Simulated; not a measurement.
Values are calculated unless marked as measured or tabulated.
All-electron atom: neutral argon in [Ne] 3s2 3p5 4s1 (not the ground configuration). Code: a radial shooting solver on a logarithmic mesh with Libxc functionals. Model: Dirac Kohn-Sham, BP86, spin-unpolarised, spherical densities, point nucleus; open shells fill j = l - 1/2 first.

Spin-orbit splittings of the eigenvalues, e(l+1/2) - e(l-1/2), with zeta = 2 splitting/(2l+1) and mean radii in bohr:

shell  occ.  splitting (eV)  zeta (eV)  <r> j=l-1/2  <r> j=l+1/2
2p        6           2.238      1.492       0.3749       0.3773
3p        5          0.1972     0.1315        1.560        1.569

The run behind this needed 0.07 s on one thread (processor not recorded).
